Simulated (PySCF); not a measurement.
Delta-SCF ions had no search for a lower state. 

**B19 (charge -1) (charge -1, multiplicity 1)**

All values below come from PBE-D3(BJ)/def2-SVPD // PBE0-D3(BJ)/def2-SVP (PySCF).

```
Item                                                             Value
--------------------------------------  ------------------------------
HOMO                                                          -2.55 eV
LUMO                                                          -0.35 eV
HOMO–LUMO gap                                                  2.20 eV
vertical detachment energy (Delta-SCF)                         4.43 eV
total energy                                              -471.0334 Ha
cost                                    around 21 core-minutes (rough)
```

Bonds (Å): B1–B2 1.619, B1–B3 1.656, B1–B4 1.635, B1–B5 1.635, B1–B6 1.656, B2–B3 1.938, B2–B6 1.937, B2–B7 1.673, B2–B8 1.838, B2–B19 1.837, B3–B4 1.925, B3–B9 1.760, B3–B10 1.710, B3–B11 1.973, B4–B5 1.916, B4–B11 1.861, B4–B12 1.679, B4–B13 1.796, B5–B6 1.925, B5–B14 1.795, B5–B15 1.679, B5–B16 1.862, B6–B16 1.968, B6–B17 1.709, B6–B18 1.761, B7–B8 1.537, B7–B19 1.536, B8–B9 1.578, B9–B10 1.507, B10–B11 1.569, B11–B12 1.561, B12–B13 1.519, B13–B14 1.588, B14–B15 1.518, B15–B16 1.561, B16–B17 1.569, B17–B18 1.507, B18–B19 1.578. Angles (°): B2–B1–B3 72.6, B2–B1–B4 144.2, B2–B1–B5 144.1, B2–B1–B6 72.5, B3–B1–B4 71.6, B3–B1–B5 143.3, B3–B1–B6 145.1, B4–B1–B5 71.8, B4–B1–B6 143.3, B5–B1–B6 71.6, B1–B2–B3 54.6, B1–B2–B6 54.6, B1–B2–B7 179.8, B1–B2–B8 128.2, B1–B2–B19 128.5, B3–B2–B6 109.2, B3–B2–B7 125.2, B3–B2–B8 73.5, B3–B2–B19 176.9, B6–B2–B7 125.5, B6–B2–B8 177.2, B6–B2–B19 73.9, B7–B2–B8 51.7, B7–B2–B19 51.7, B8–B2–B19 103.3, B1–B3–B2 52.8, B1–B3–B4 53.7, B1–B3–B9 148.1, B1–B3–B10 160.5, B1–B3–B11 110.7, B2–B3–B4 106.5, B2–B3–B9 95.2, B2–B3–B10 146.7, B2–B3–B11 163.5, B4–B3–B9 158.3, B4–B3–B10 106.8, B4–B3–B11 57.0, B9–B3–B10 51.5, B9–B3–B11 101.2, B10–B3–B11 49.8, B1–B4–B3 54.7, B1–B4–B5 54.1, B1–B4–B11 117.5, B1–B4–B12 169.5, B1–B4–B13 138.8, B3–B4–B5 108.9, B3–B4–B11 62.8, B3–B4–B12 114.8, B3–B4–B13 166.5, B5–B4–B11 171.7, B5–B4–B12 136.3, B5–B4–B13 84.6, B11–B4–B12 52.0, B11–B4–B13 103.7, B12–B4–B13 51.7, B1–B5–B4 54.1, B1–B5–B6 54.7, B1–B5–B14 139.0, B1–B5–B15 169.3, B1–B5–B16 117.3, B4–B5–B6 108.8, B4–B5–B14 84.9, B4–B5–B15 136.6, B4–B5–B16 171.4, B6–B5–B14 166.3, B6–B5–B15 114.6, B6–B5–B16 62.6, B14–B5–B15 51.7, B14–B5–B16 103.7, B15–B5–B16 52.0, B1–B6–B2 52.9, B1–B6–B5 53.7, B1–B6–B16 110.9, B1–B6–B17 160.7, B1–B6–B18 147.8, B2–B6–B5 106.6, B2–B6–B16 163.7, B2–B6–B17 146.4, B2–B6–B18 94.9, B5–B6–B16 57.1, B5–B6–B17 107.0, B5–B6–B18 158.5, B16–B6–B17 49.9, B16–B6–B18 101.4, B17–B6–B18 51.5, B2–B7–B8 69.7, B2–B7–B19 69.7, B8–B7–B19 139.4, B2–B8–B7 58.6, B2–B8–B9 106.1, B7–B8–B9 164.7, B3–B9–B8 85.1, B3–B9–B10 62.6, B8–B9–B10 147.7, B3–B10–B9 66.0, B3–B10–B11 73.9, B9–B10–B11 139.8, B3–B11–B4 60.2, B3–B11–B10 56.4, B3–B11–B12 118.2, B4–B11–B10 116.6, B4–B11–B12 58.0, B10–B11–B12 174.5, B4–B12–B11 70.0, B4–B12–B13 68.1, B11–B12–B13 138.1, B4–B13–B12 60.2, B4–B13–B14 95.4, B12–B13–B14 155.6, B5–B14–B13 95.1, B5–B14–B15 60.2, B13–B14–B15 155.3, B5–B15–B14 68.1, B5–B15–B16 70.0, B14–B15–B16 138.1, B5–B16–B6 60.3, B5–B16–B15 58.0, B5–B16–B17 116.7, B6–B16–B15 118.2, B6–B16–B17 56.4, B15–B16–B17 174.6, B6–B17–B16 73.7, B6–B17–B18 66.0, B16–B17–B18 139.7, B6–B18–B17 62.5, B6–B18–B19 85.5, B17–B18–B19 147.9, B2–B19–B7 58.6, B2–B19–B18 105.7, B7–B19–B18 164.4.
Charge -1, spin multiplicity 1.
